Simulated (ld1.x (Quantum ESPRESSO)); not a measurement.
**PBE TM dataset for Mo (Z = 42), scalar-relativistic all-electron reference.**

ld1.x (Quantum ESPRESSO) 7.5 input, shortened:

```
&input
   title='Mo', zed=42., rel=1, dft='PBE', iswitch=3,
   config='[Kr] 4d5.5 5s0.5 5p0'
 /
 &inputp
   pseudotype=2, tm=.true., lloc=2,
   nlcc=.false.
 /
3
4S  1  0   2.00   0.00  1.35  1.35  0.0
4P  2  1   6.00   0.00  1.30  1.30  0.0
4D  3  2   5.50   0.00  1.80  1.80  0.0
 &test
   configts(1)='4s2 4p6 4d5.5 5s0.5 5p0'
 /
```

Occupied shells without a wave of their own: 5s. They enter only through the test configuration that unscreens the potential.

What the tests gave:

| Quantity | Value |
| --- | --- |
| Cutoffs needed | 90 Ry and 140 Ry (the cutoffs (Ry, on a coarse ladder) from which the occupation-weighted sum of valence levels, in a spherical-Bessel basis at the reference potential, stays within 10 and 1 mRy of its value at 400 Ry) |
| Ghost test | no extra level below or beside the all-electron valence levels (s, p, d, f tested) (spherical-Bessel basis up to 400 Ry, 20 bohr box) |
| Largest excitation error | -28 meV (all-electron minus pseudo) for 4s2 4p6 4d2 5s0 5p0, out of 7 test configurations |

Generation and tests took about 1.3 s on one core of a shared server CPU.
